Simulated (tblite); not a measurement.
C5H11BN2Se.
Atom-mapped SMILES: `[CH2:1]=[CH:2][CH2:3][B@@H-:4]([NH2:5])[N+:6]#[C:7][CH2:8][SeH:9]` (hydrogens: H10, H11 on C1; H12 on C2; H13, H14 on C3; H15 on B4; H16, H17 on N5; H18, H19 on C8; H20 on Se9)
Bond orders are those of one Lewis drawing.

Computed with GFN2-xTB (tblite), gas phase: L-BFGS steps from a force-field or distance-geometry start until the largest atomic force falls under 0.01 eV/Å.

Step 96: E = -720.7926 eV
```
atom  x, y, z in Å  |  force x, y, z in eV/Å
C1     -1.3550    1.7678   -1.0009    0.000  -0.025  -0.006
C2     -1.7438    0.5244   -0.7612   -0.018   0.016   0.000
C3     -0.9889   -0.6967   -1.1204   -0.014   0.012  -0.004
B4     -0.6270   -1.6512    0.1829    0.001   0.024  -0.006
N5      0.2210   -2.7911   -0.1978    0.028  -0.007   0.005
N6      0.2447   -0.6663    1.0215    0.025  -0.006  -0.025
C7      1.1034    0.0728    1.2411    0.004  -0.008   0.009
C8      2.1323    1.0183    1.4991    0.002  -0.008   0.024
Se9     2.0644    2.5270    0.1761    0.004  -0.006   0.026
H10    -0.4483    1.9768   -1.5506   -0.013  -0.007  -0.011
H11    -1.9379    2.6261   -0.7053   -0.003  -0.018   0.002
H12    -2.6736    0.3450   -0.2346    0.000   0.036  -0.006
H13    -1.6076   -1.3273   -1.7611    0.009   0.012   0.014
H14    -0.0831   -0.4374   -1.6721   -0.026   0.016  -0.016
H15    -1.5519   -1.9360    0.8661    0.018  -0.013  -0.004
H16     1.0680   -2.6125   -0.7144   -0.029  -0.002   0.015
H17     0.3632   -3.5287    0.4713    0.026  -0.008   0.007
H18     2.0350    1.4465    2.5001    0.006   0.008  -0.013
H19     3.1230    0.5725    1.3764   -0.019  -0.020   0.014
H20     0.6567    2.7808    0.3806   -0.001   0.003  -0.027
```

Step 97: E = -720.7931 eV
```
atom  x, y, z in Å  |  force x, y, z in eV/Å
C1     -1.3528    1.7704   -1.0000   -0.005  -0.064   0.000
C2     -1.7415    0.5270   -0.7583   -0.006   0.013   0.006
C3     -0.9889   -0.6955   -1.1196   -0.010   0.004  -0.013
B4     -0.6263   -1.6530    0.1826   -0.010   0.029  -0.009
N5      0.2217   -2.7930   -0.1979    0.035   0.002  -0.017
N6      0.2455   -0.6688    1.0221    0.030   0.000  -0.021
C7      1.1033    0.0711    1.2426   -0.014  -0.014   0.008
C8      2.1292    1.0191    1.5014   -0.005   0.001   0.013
Se9     2.0632    2.5236    0.1722    0.016  -0.010   0.028
H10    -0.4486    1.9768   -1.5546   -0.016   0.003  -0.013
H11    -1.9340    2.6283   -0.7005    0.000  -0.012  -0.004
H12    -2.6681    0.3479   -0.2261   -0.005   0.039  -0.008
H13    -1.6084   -1.3254   -1.7611    0.011   0.024   0.027
H14    -0.0837   -0.4368   -1.6726   -0.026   0.016  -0.012
H15    -1.5529   -1.9376    0.8646    0.030  -0.012  -0.004
H16     1.0655   -2.6148   -0.7202   -0.035  -0.001   0.021
H17     0.3685   -3.5304    0.4702    0.017  -0.006   0.013
H18     2.0280    1.4511    2.5001    0.004   0.010  -0.007
H19     3.1205    0.5743    1.3836   -0.004  -0.021   0.011
H20     0.6545    2.7766    0.3684   -0.006  -0.001  -0.023
```

Step 98: E = -720.7938 eV
```
atom  x, y, z in Å  |  force x, y, z in eV/Å
C1     -1.3494    1.7738   -0.9991   -0.010  -0.082   0.005
C2     -1.7378    0.5309   -0.7538    0.006  -0.005   0.017
C3     -0.9896   -0.6936   -1.1185    0.003  -0.006  -0.019
B4     -0.6253   -1.6549    0.1815   -0.014   0.019  -0.009
N5      0.2228   -2.7954   -0.1991    0.038   0.020  -0.045
N6      0.2476   -0.6738    1.0225    0.008  -0.006  -0.018
C7      1.1029    0.0677    1.2466   -0.013   0.002   0.012
C8      2.1247    1.0199    1.5056   -0.012   0.012   0.010
Se9     2.0605    2.5155    0.1652    0.033  -0.014   0.028
H10    -0.4500    1.9777   -1.5621   -0.015   0.012  -0.018
H11    -1.9278    2.6314   -0.6936    0.004  -0.003  -0.011
H12    -2.6591    0.3537   -0.2123   -0.016   0.037  -0.008
H13    -1.6106   -1.3212   -1.7610    0.001   0.026   0.036
H14    -0.0855   -0.4365   -1.6739   -0.016   0.022  -0.011
H15    -1.5532   -1.9409    0.8616    0.037  -0.007   0.003
H16     1.0626   -2.6155   -0.7278   -0.038  -0.005   0.027
H17     0.3773   -3.5309    0.4693    0.007   0.000   0.017
H18     2.0174    1.4604    2.4999    0.001  -0.001  -0.008
H19     3.1168    0.5759    1.3960    0.009  -0.017   0.011
H20     0.6504    2.7666    0.3500   -0.013  -0.004  -0.018
```

**Question.** Estimate the geometry and energy of step 99. (The exact step hangs on the optimiser's Hessian estimate; all steps are aligned on step 98, rigid shifts and turns removed.)

**Answer.** E = -720.7944 eV, largest force 0.078 eV/Å
```
atom  x, y, z in Å  |  force x, y, z in eV/Å
C1     -1.3472    1.7767   -1.0004   -0.014  -0.076   0.009
C2     -1.7346    0.5346   -0.7500    0.018  -0.012   0.023
C3     -0.9907   -0.6917   -1.1175    0.014  -0.016  -0.016
B4     -0.6252   -1.6559    0.1805   -0.012  -0.001  -0.010
N5      0.2254   -2.7960   -0.1997    0.021   0.023  -0.046
N6      0.2484   -0.6786    1.0238    0.002   0.012  -0.009
C7      1.1012    0.0645    1.2520   -0.027  -0.007   0.006
C8      2.1213    1.0186    1.5097   -0.013   0.011   0.000
Se9     2.0586    2.5059    0.1603    0.036  -0.007   0.019
H10    -0.4532    1.9808   -1.5718   -0.018   0.009  -0.017
H11    -1.9241    2.6334   -0.6897    0.008   0.005  -0.018
H12    -2.6510    0.3605   -0.2000   -0.026   0.030  -0.004
H13    -1.6134   -1.3158   -1.7609   -0.014   0.014   0.036
H14    -0.0880   -0.4363   -1.6754    0.000   0.029  -0.012
H15    -1.5538   -1.9460    0.8577    0.037   0.002   0.012
H16     1.0602   -2.6121   -0.7337   -0.014  -0.006   0.017
H17     0.3903   -3.5268    0.4720   -0.005   0.016   0.007
H18     2.0108    1.4669    2.4998   -0.001  -0.008   0.006
H19     3.1133    0.5736    1.4055    0.017  -0.011   0.012
H20     0.6463    2.7544    0.3347   -0.008  -0.009  -0.015
```

The energy changes by -0.0006 eV. The first-order estimate −F·Δx gives -0.0009 eV and the mean of the old and new forces, exact on a quadratic surface, -0.0007 eV. The step makes an angle of 82° with the force vector and moves no atom by more than 0.020 Å.

What follows is the cost of the whole relaxation. Hardware: Intel Xeon at 2.70 GHz, one thread, on a shared host. Cost: 2.0 s of wall time.
